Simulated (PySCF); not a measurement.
Cost against size for one kind of job: GIAO PBE0/pcSseg-1 NMR shielding, non-relativistic, gas phase (PySCF 2.14.0, density-fitted response routines); work: shieldings, ring-centre shieldings, charges and field gradients. Hardware: one thread of an Arm Neoverse N1, on a shared host. Other jobs ran on the host; a repeat could differ by tens of per cent or more.

| species (SMILES) | atoms | electrons | basis functions | SCF cycles | wall time |
| --- | --- | --- | --- | --- | --- |
| N#C[C@@H]1C[Si@H]1C[SiH3] | 16 | 68 | 178 | 14 | 45 s |
| CC1CC(=CCF)C1 | 19 | 62 | 191 | 14 | 48 s |
| FCC[C@H]1CC12CC2 | 19 | 62 | 191 | 12 | 44 s |
| FC(F)(F)C1=CSC[SiH2]1 | 14 | 86 | 192 | 14 | 49 s |
| [O-]c1ccc2ccccc2c1 | 18 | 76 | 222 | 16 | 67 s |
| C=C1BN([SiH3])[SiH2]/C1=C/C | 21 | 82 | 227 | 14 | 92 s |
| CCCP1CCPCC1 | 25 | 88 | 247 | 14 | ? |

Estimate the withheld figures.

`CCCP1CCPCC1`: 1.7 min.
